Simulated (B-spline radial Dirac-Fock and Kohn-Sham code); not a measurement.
# Two-hole binding energies of Am³⁺

System: the Am³⁺ ion in the configuration 1s2 2s2 2p6 3s2 3p6 3d10 4s2 4p6 4d10 4f14 5s2 5p6 5d10 5f5 6s2 6p6 6d1 (an excited configuration).

The run's input, task.json:

```json
{"items": [{
  "Z": 95,
  "q": 3,
  "cfg": [[1, 0, 2], [2, 0, 2], [2, 1, 6], [3, 0, 2], [3, 1, 6], [3, 2, 10], [4, 0, 2], [4, 1, 6], [4, 2, 10], [4, 3, 14], [5, 0, 2], [5, 1, 6], [5, 2, 10], [5, 3, 5], [6, 0, 2], [6, 1, 6], [6, 2, 1]],
  "A": 243,
  "rrms": 5.9048,
  "do": ["binding", "quiet", "double"]
}]}
```

Run with: `python xray_run.py task.json out`

Level of theory: Dirac-Fock energy differences between relaxed states, corrected for Breit and QED terms; a B-spline atomic structure program. U is the two-hole binding energy less the two single-hole energies, the effective repulsion of the holes after relaxation. Each two-hole energy is an average over J within one jj subconfiguration.

```csv
holes,E(a) (eV),E(b) (eV),E(ab) (eV),U (eV)
1s⁻²,125009.3,125009.3,252173.8,2155.3
1s⁻¹ 3d5/2⁻¹,125009.3,3935.3,129084.4,139.8
2s⁻¹ 2p3/2⁻¹,23853.3,18550.0,42691.1,287.8
2p1/2⁻¹ 2p3/2⁻¹,22990.5,18550.0,41894.5,354.0
2s⁻¹ 3p1/2⁻¹,23853.3,5790.2,29792.3,148.8
2s⁻¹ 3p3/2⁻¹,23853.3,4749.8,?,?
2s⁻¹ 3d5/2⁻¹,23853.3,3935.3,27925.7,137.1
2p3/2⁻¹ 3d5/2⁻¹,18550.0,3935.3,22620.1,134.9
3p3/2⁻²,4749.8,4749.8,9589.4,89.9
3d3/2⁻²,4139.9,4139.9,8388.7,108.8
4d3/2⁻¹ 4d5/2⁻¹,928.8,878.2,1847.4,40.5
4d5/2⁻²,878.2,878.2,1795.8,39.5
4f7/2⁻²,490.3,490.3,1021.7,41.2
5d3/2⁻¹ 5d5/2⁻¹,162.2,151.9,334.3,20.2
```

Q: Give the missing two-hole energy and U.

A: E(ab) = 28730.7 eV and U = 127.7 eV.

Values without a named source are computed, but for edge energies of neutral atoms, which are taken from tables.
